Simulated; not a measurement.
Results of a calculation; reference values are marked as such.
Species: Lr67+. Configuration: [Kr].

Code: a radial shooting solver on a logarithmic mesh with Libxc functionals. Model: Dirac Kohn-Sham, PBE, spin-unpolarised, spherical densities, finite nucleus; Fermi nuclear charge, rms radius 5.95 fm (estimated from 0.836 A^(1/3) + 0.57 fm).

Energy parts (hartree):
total: -33779.8481
kinetic: 45632.8274
electron-nucleus: -84439.6898
Hartree: 5445.5682
exchange-correlation: -418.5539

Orbitals (lengths in bohr, moments of r in powers of bohr):
\begin{tabular}{lrrr}
orbital & occ. & eigenvalue (hartree) & <r> \\ \hline
1s1/2 & 2 & -5789.026 & 0.01143 \\
2s1/2 & 2 & -1256.600 & 0.04699 \\
2p1/2 & 2 & -1224.006 & 0.03729 \\
2p3/2 & 4 & -972.5069 & 0.04909 \\
3s1/2 & 2 & -437.2751 & 0.1217 \\
3p1/2 & 2 & -422.4803 & 0.1132 \\
3p3/2 & 4 & -360.7692 & 0.1331 \\
3d3/2 & 4 & -338.4703 & 0.1138 \\
3d5/2 & 6 & -326.7238 & 0.1194 \\
4s1/2 & 2 & -210.0035 & 0.2438 \\
4p1/2 & 2 & -203.2961 & 0.2381 \\
4p3/2 & 4 & -182.0206 & 0.2667 \\
\end{tabular}

The highest occupied level is 4p3/2 at -4953.0 eV. For comparison, the ionisation energy in NIST's Atomic Spectra Database is 4990 eV (theoretical). In exact Kohn-Sham theory the highest level is minus the ionisation energy, but local and semilocal functionals leave it too shallow, through self-interaction and a potential that decays too fast; potentials with the right tail come closer. The density falls to 0.001 e/bohr^3 at r = 0.70 bohr. The electron density at the nucleus is 1.575e+07 e/bohr^3. Summed over all electrons, <r^2> = 0.9147 bohr^2, which gives a Langevin (diamagnetic) susceptibility term of -0.724 x 10^-6 cm^3/mol.

Time and hardware: the calculation behind this took 0.1 s of wall time on one thread (processor not recorded).
